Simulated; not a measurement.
Species: C. Configuration: [He] 2p4 (not the ground configuration). All-electron calculation, scalar-relativistic Kohn-Sham, SCAN, spin-polarised, spherical densities, finite nucleus; open shells are filled with parallel spins first; meta-GGA in the generalised Kohn-Sham scheme; Fermi nuclear charge, rms radius 2.4702 fm. Program: a radial shooting solver on a logarithmic mesh with Libxc functionals.

Unscreened Slater integrals over Kohn-Sham orbitals (hartree). They are taken over the spin-up orbitals.

| integral | value |
|---|---|
| F0(2p,2p) | 0.55504 |
| F2(2p,2p) | 0.25030 |
| F0(2p,1s) | 0.80006 |
| G1(2p,1s) | 0.074238 |
| F0(1s,1s) | 3.4873 |

Derived for the open shells (J is the average intra-shell exchange parameter used in DFT+U). 2p: J = F2/5 = 0.05006 hartree; in LS coupling 1D lies 6 F2/25 = 0.06007 hartree above 3P.

The run behind this took 0.41 s on one thread (processor not recorded).
